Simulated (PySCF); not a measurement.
An unknown is described by computed data only.

Formula: C3H13PSi3.

- Rotational structure: rotational constants A, B, C: 1.918, 0.712, 0.583 GHz [PBE0-D3(BJ)/def2-SVP]
- XPS: Si2p3/2 106.3, Si2p3/2 106.6 (×2), P2p3/2 135.2, C1s 290.2, C1s 290.7 (×2), Si1s 1846.1, Si1s 1846.3 (×2), P1s 2148.7 eV [ΔSCF SCAN, pcX-2 on the ionised atom, pcseg-1 elsewhere, spin-free X2C, 2p3/2 from a spin–orbit splitting computed afterwards within the 2p shell]
- 1H NMR: chemical shifts (computed TMS as zero) by class: 4.01 (6 H), 4.00 (2 H), 0.73 (2 H), 0.29 (2 H), -0.31 (1 H) ppm [GIAO B3LYP/pcSseg-1]
- Triplet: lowest triplet excitation (Tamm–Dancoff): 5.49 eV [TDA CAM-B3LYP/def2-SVPD]
- UV, strongest line: among the 10 lowest singlet transitions: S9 at 7.39 eV (168 nm, f = 0.103) [TDDFT CAM-B3LYP/def2-SVPD]
- 13C NMR: chemical shifts (computed TMS as zero) by class: 5.5 (2 C), -5.2 (1 C) ppm [GIAO B3LYP/pcSseg-1]

Gas-phase values; electronic properties from PySCF, density fitting. Levels stand in brackets. Isolated species at its PBE0-D3(BJ)/def2-SVP geometry (one conformer only). NMR values are class means; diastereotopic atoms form classes of their own.

Task: Propose a structure and show how it fits.

Result: Numbering: `[SiH3:1][P:2]([SiH3:3])[SiH2:4][CH:5]1[CH2:6][CH2:7]1`. 3 carbons fall into 2 classes; from least to most shielded: three-membered-ring carbon [C6/C7] (5.5 ppm, 2 C), ring sp3 carbon bound to silicon [C5] (-5.2 ppm). Hydrogen classes from least to most shielded: 6 H on 2 SiH3 silicons, Si1/Si3 (4.01 ppm, a mean of values up to 0.5 ppm apart in this geometry), 2 H on an SiH2 silicon, Si4 (4.00 ppm, a mean of values up to 1.2 ppm apart in this geometry), 2 H on 2 three-membered-ring carbons, C6/C7 (0.73 ppm), 2 H on 2 three-membered-ring carbons, C6/C7 (0.29 ppm), 1 H on an sp3 carbon bound to silicon, C5 (-0.31 ppm). The core levels belong to: Si2p3/2 106.3 eV, SiH2 silicon [Si4]; Si2p3/2 106.6 eV, SiH3 silicon [Si1/Si3]; P2p3/2 135.2 eV, three-coordinate phosphorus [P2]; C1s 290.2 eV, sp3 carbon bound to silicon [C5]; C1s 290.7 eV, three-membered-ring carbon [C6/C7]; Si1s 1846.1 eV, SiH2 silicon [Si4]; Si1s 1846.3 eV, SiH3 silicon [Si1/Si3]; P1s 2148.7 eV, three-coordinate phosphorus [P2]. One atom of each topological class was ionised and stands for its class. The optimised geometry has point group C1 and is an asymmetric top. Structure: `[SiH3]P([SiH3])[SiH2]C1CC1`. Computed isomers that give other values at the same levels: `C=CC[SiH2]P([SiH3])[SiH3]` (13C chemical shifts (computed TMS as zero) by class: 143.1 (1 C), 121.8 (1 C), 23.7 (1 C) ppm). The assignments are read from this structure; whether some other isomer fits the data as well wasn't checked.

Conformer computed: `[SiH3:1][P:2]([SiH3:3])[SiH2:4][CH:5]1[CH2:6][CH2:7]1`: Si1–P2–Si4–C5 62°, P2–Si4–C5–C6 -158°.

Run times: 5 timed runs behind this (inputs of 20 atoms) needed 31 s to 3.2 min of wall time each (median 1.8 min), on one thread of Intel Xeon 6975P-C. Among them: B3LYP/pcSseg-1 NMR shielding (2 runs), 31 s each; PBE0-D3(BJ)/def2-SVP geometry optimisation, 1.8 min; TDDFT CAM-B3LYP/def2-SVPD, 3.2 min. This isn't a like-for-like benchmark. The hosts were shared with other jobs.
